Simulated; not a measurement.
Calculated with an electronic-structure code (gas phase, PBE0-D4/def2-TZVP geometries, no zero-point term in ΔE). CCSD(T)/CBS adds triple-zeta CCSD(T) − MP2 to the extrapolated MP2 energy (def2 sets, frozen cores). DFT in def2-TZVPP. One conformer a species, not always the lowest.

Reaction (redistribution): `B[Si](C)(N)O` + `C=C1C[SiH]1[SiH3]` → `C[Si](N)(O)[SiH3]` + `B[SiH]1CC1=C`

(1) Is it downhill or uphill in electronic energy at CCSD(T)/CBS, and by how much? (Best estimate.)

(2) What do these levels give: r2SCAN-D4, HF/def2-TZVPP, SCS-MP2/def2-TZVPP, HF/def2-QZVPP, SCS-MP2/def2-QZVPP, HF/CBS(def2)? (Estimate.)

Largest T1 diagnostic among the species: 0.016.

Results:

(1) The calculation gave: Downhill: ΔE = -8.0 kJ/mol.

(2) The calculation gave: r2SCAN-D4 -17.1, HF/def2-TZVPP 3.9, SCS-MP2/def2-TZVPP -4.6, HF/def2-QZVPP 4.0, SCS-MP2/def2-QZVPP -4.5, HF/CBS(def2) 4.0 kJ/mol.

From PBE to PBE0 (25 % exact exchange), in def2-TZVPP and without D4, ΔE moves by +6.2 kJ/mol. In def2-TZVPP, CCSD(T) changes the Hartree–Fock value by −11.9 kJ/mol (the triples alone add −3.1 kJ/mol) and MP2 changes it by −11.4 kJ/mol.

Wall times of runs on species here: PBE0-D4/def2-TZVP vibrational analysis (2 runs), 2 to 3 min each. They ran on 4 threads of virtual AMD Turin (where recorded). Some shared hosts; development build.
